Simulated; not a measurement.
Isolated molecules relaxed with PBE0-D4/def2-TZVP; ΔE leaves out vibrations. CCSD(T)/CBS adds triple-zeta CCSD(T) − MP2 to the extrapolated MP2 energy (def2 sets, frozen cores). This one scheme is used for every species. Functionals use def2-TZVPP. def2 core potentials past Kr. For Hf outer-core shells are correlated without core-valence functions, which leaves a few kJ/mol of doubt a bond. One conformer a species, not always the lowest.

Reaction (ligand exchange at the Hf–C bond): `C[N](C)[Hf]([Cl])([Cl])[CH2][Si](C)(C)C` + H–F → `C[N](C)[Hf]([F])([Cl])[Cl]` + tetramethylsilane

CCSD(T)/CBS gives -187.3 kJ/mol.

Problem. Another level gave -198.9 kJ/mol. Which?
A. PBE0/def2-TZVPP
B. PBE-D4/def2-TZVPP
C. BLYP/def2-TZVPP
D. r2SCANh-D4/def2-TZVPP

Solution. B. PBE-D4 -198.9, BLYP -241.1, r2SCANh-D4 -206.2, PBE0 -213.3 kJ/mol.

Largest T1 diagnostic among the species: 0.014.

From r2SCAN to r2SCAN0 (25 % exact exchange), in def2-TZVPP and without D4, ΔE moves by +4.7 kJ/mol. In def2-TZVPP, CCSD(T) changes the Hartree–Fock value by +51.9 kJ/mol (the triples alone add +7.3 kJ/mol) and MP2 changes it by +58.3 kJ/mol.

CCSD(T)/CBS has its own doubt, a few kJ/mol and more with outer-core shells, so smaller differences from it don't rank the levels.

Wall times of runs on species here: PBE0-D4/def2-TZVP vibrational analysis (2 runs), 1.2 s to 1.8 min each. They ran on 2 threads of AMD EPYC 7R13 (where recorded), plus one NVIDIA H100 GPU for one of the runs. Some shared hosts and GPUs; development build.
